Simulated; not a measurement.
Results of a calculation; reference values are marked as such.
Ionisation of the radium ion Ra2+, [Rn], to Ra3+, [Hg] 6p5, under several functionals. Non-relativistic Kohn-Sham, spin-unpolarised, spherical densities, point nucleus; a radial shooting solver on a logarithmic mesh with Libxc functionals.

functional,E(Ra2+) (hartree),Exc (hartree),IE (eV),-e(HOMO) (eV),<r> HOMO (bohr),IE error (eV)
SOGGA,-23092.0424,-399.3086,33.264,28.252,2.114,+2.264
"LDA (Slater exchange, Perdew-Wang correlation)",-23088.1218,-395.3582,33.494,28.471,2.114,+2.494
PBEsol,-23092.7069,-399.9758,33.344,28.329,2.113,+2.344
MS2 meta-GGA,-23096.3968,-403.7042,33.647,28.681,2.114,+2.647
revTPSS,-23095.4798,-402.7574,33.484,28.492,2.115,+2.484
Wu-Cohen GGA,-23096.6226,-403.9250,33.351,28.334,2.113,+2.351
XLYP,-23099.5836,-406.8934,33.094,28.085,2.122,+2.094
BP86,-23099.9268,-407.2523,33.412,28.398,2.114,+2.412

NIST Atomic Spectra Database: 31 eV (theoretical). Closest: XLYP. The Delta-SCF values span 0.55 eV, the total energies 11.81 hartree. The highest occupied level is 6p. Relativity is left out here, which matters for elements this heavy. Spin polarisation and multiplet splitting are left out, so open shells lie too high by an amount that depends on their filling.

Beside tabulated values, note that spin-unpolarised runs miss the spin-polarisation part of the exchange energy of open shells.

Run times: 16 timed runs behind this took 0.09 to 0.13 s of wall time each (median 0.1 s), on one thread (processor not recorded).
